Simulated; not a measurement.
Bh2.25+, 104.75 electrons, occupied as [Rn] 5f14 6d4 7s0.75 (fractional occupations, a model configuration). All-electron calculation, Dirac Kohn-Sham, LDA (Slater exchange, Perdew-Wang correlation), spin-unpolarised, spherical densities, finite nucleus; open shells fill j = l - 1/2 first; Fermi nuclear charge, rms radius 5.97 fm (estimated from 0.836 A^(1/3) + 0.57 fm). Program: a radial shooting solver on a logarithmic mesh with Libxc functionals.

Spin-orbit splittings of the eigenvalues, e(l+1/2) - e(l-1/2), with zeta = 2 splitting/(2l+1) and mean radii in bohr:

shell  occ.  splitting (eV)  zeta (eV)  <r> j=l-1/2  <r> j=l+1/2
2p        6            8381       5588      0.03456      0.04706
3p        6            2005       1337       0.1075       0.1298
3d       10           362.2      144.9       0.1109       0.1171
4p        6           560.6      373.8       0.2447       0.2862
4d       10           94.83      37.93       0.2782       0.2895
4f       14           27.34      7.812       0.2696       0.2750
5p        6           155.0      103.3       0.5075       0.5919
5d       10           22.44      8.977       0.6344       0.6614
5f       14           4.097      1.171       0.8215       0.8438
6p        6           27.89      18.59        1.145        1.395
6d        4           1.999     0.7996        1.904        2.021

Time and hardware: the calculation behind this took 0.31 s on one thread (processor not recorded).
